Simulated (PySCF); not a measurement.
Two species compared at the same levels of theory.

First species: C3H4FNO.
Cartesian coordinates in Å at the GFN2-xTB level; atoms count from 1:
```
atom  x, y, z in Å
C1    -1.806    0.189    0.266
C2    -0.546    0.413   -0.064
F3    -0.168    1.598   -0.608
C4     0.562   -0.574    0.120
N5     1.773   -0.139   -0.284
O6     0.364   -1.672    0.594
H7    -2.064   -0.762    0.694
H8    -2.577    0.923    0.120
H9     2.566   -0.751   -0.190
H10    1.905    0.779   -0.671
```

Second species: C3H11NSi2.
Z-matrix (Å and degrees, GFN2-xTB geometry), rows numbered from 1:
```
C 
N   1  1.4458
C   2  1.4568  1  112.68
Si  3  1.9281  2  115.67  1   179.64
C   4  1.9152  3   87.45  2   127.27
Si  5  1.9196  4   92.45  3    -8.45
H   1  1.0911  2  108.39  3    61.82
H   1  1.0897  2  109.37  3  -179.53
H   1  1.1028  2  113.42  3   -58.01
H   2  1.0170  1  109.21  3   122.17
H   3  1.1063  2  110.49  1    51.92
H   4  1.4618  3  112.91  2    11.43
H   4  1.4678  3  114.89  2  -115.40
H   5  1.0860  4  115.57  3  -128.21
H   5  1.0870  4  113.34  3   108.51
H   6  1.4677  3  115.51  2   115.28
H   6  1.4614  3  113.74  2   -13.43
```

Levels: PBE0/def2-SVPD for dipole moment, HOMO energy, LUMO energy, HOMO–LUMO gap, static isotropic polarisability and electronic spatial extent ⟨r²⟩ about the centre of nuclear charge; TDDFT PBE0/def2-SVPD for lowest singlet excitation; TDA PBE0/def2-SVPD for lowest triplet excitation (Tamm–Dancoff); GFN2-xTB for rotational constant A and rotational constant C. Geometries: GFN2-xTB. Each structure is a single optimised conformer of the isolated species, non-relativistic unless stated; the electronic structure was computed with PySCF and density fitting.

The conformers computed, where there is a choice (atom-mapped SMILES and torsion angles):
- `[CH2:1]=[C:2]([F:3])[C:4]([NH2:5])=[O:6]`: C1–C2–C4–N5 180°, H–N5–C4–C2 180°, H–N5–C4–C2 0°
- `[CH3:1][NH:2][CH:3]1[SiH2:4][CH2:5][SiH2:6]1`: C1–N2–C3–Si4 180°

Q: Which has the higher ⟨r²⟩?

A: The second: 1027 bohr² against 528 bohr², a difference of 499 bohr².

Q: Which has the higher rotational constant A?

A: The first: 5.548 GHz against 3.444 GHz, a difference of 2.104 GHz.

Q: Which of the two has the higher HOMO energy, and by how much?

A: The second: -6.26 eV against -7.95 eV, a difference of 1.69 eV.

Q: Which of the two has the higher T1 energy, and by how much?

A: The second: 4.66 eV against 3.78 eV, a difference of 0.88 eV.

Q: Which of the two has the higher static isotropic polarisability, and by how much?

A: The second: 97.5 au against 49.8 au, a difference of 47.7 au.

Q: Which has the higher rotational constant C?

A: The first: 2.175 GHz against 1.241 GHz, a difference of 0.934 GHz.

Q: Which of the two has the higher LUMO energy, and by how much?

A: The second: -0.24 eV against -1.35 eV, a difference of 1.11 eV.

Q: Which of the two has the higher dipole moment, and by how much?

A: The first: 2.32 D against 0.88 D, a difference of 1.44 D.

On the first: The principal polarisabilities are 32.5, 50.1 and 66.8 au; their mean is the isotropic value. A dipole of 2.32 D is allowed in Cs, and pure rotational transitions are dipole-allowed.

On the second: The principal polarisabilities are 82.2, 100.8 and 109.4 au; their mean is the isotropic value. S1 lies 1.18 eV below the HOMO–LUMO gap; its leading configuration is HOMO→LUMO, weight 0.97.

Timing: of two timed runs behind this (TDDFT PBE0/def2-SVPD; inputs of 10 to 17 atoms), the shorter took 17 s of wall time and the longer 32 s, on one thread of Arm Neoverse V1 or Intel Xeon Platinum 8488C. The hosts were shared with other jobs.
